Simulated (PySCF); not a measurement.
**Electron correlation in Bi³⁺ (bismuth, charge +3)**

[Xe] 4f14 5d10 6s2, closed-shell 1S. Calculation: PySCF 2.14, in def2-QZVPPD with the def2 core potential (60 electrons) (8s6p5d4f1g, 88 functions); scalar relativity through the core potential. Frozen: 5s2 5p6 5d10; 2 electrons correlated.

With two correlated electrons CCSD is exact within the correlated space (frozen core and kept virtual orbitals).

| level | correlation energy (mhartree) |
| --- | --- |
| CCSD | -28.59 |

Diagnostics: T1 = 0.0020, D1 = 0.0029, largest double amplitude 0.075.

Cost of the coupled-cluster step: about 3 core-seconds, for 2 correlated electrons.

Iterations:

```
CC2 = 0
CCSD nocc = 1, nmo = 79
frozen orbitals [0, 1, 2, 3, 4, 5, 6, 7, 8]
max_cycle = 100
direct = 0
conv_tol = 1e-08
conv_tol_normt = 1e-06
diis_space = 8
diis_start_cycle = 0
Init t2, MP2 energy = -211.905789710989  E_corr(MP2) -0.0225323387601685
Init E_corr(CCSD) = -0.0225323387614903
cycle = 1  E_corr(CCSD) = -0.0265326549519449  dE = -0.00400031619  norm(t1,t2) = 0.0271193
cycle = 2  E_corr(CCSD) = -0.0278704163768424  dE = -0.00133776142  norm(t1,t2) = 0.00983042
cycle = 3  E_corr(CCSD) = -0.0285989190442906  dE = -0.000728502667  norm(t1,t2) = 0.0036023
cycle = 4  E_corr(CCSD) = -0.0285933330435546  dE = 5.58600074e-06  norm(t1,t2) = 8.08267e-05
cycle = 5  E_corr(CCSD) = -0.0285932946876815  dE = 3.83558732e-08  norm(t1,t2) = 4.9573e-06
cycle = 6  E_corr(CCSD) = -0.0285931983056511  dE = 9.63820304e-08  norm(t1,t2) = 5.62171e-07
cycle = 7  E_corr(CCSD) = -0.0285932023551325  dE = -4.04948141e-09  norm(t1,t2) = 4.65703e-08
CCSD converged
E(CCSD) = -211.9118505745839  E_corr = -0.02859320235513248
```
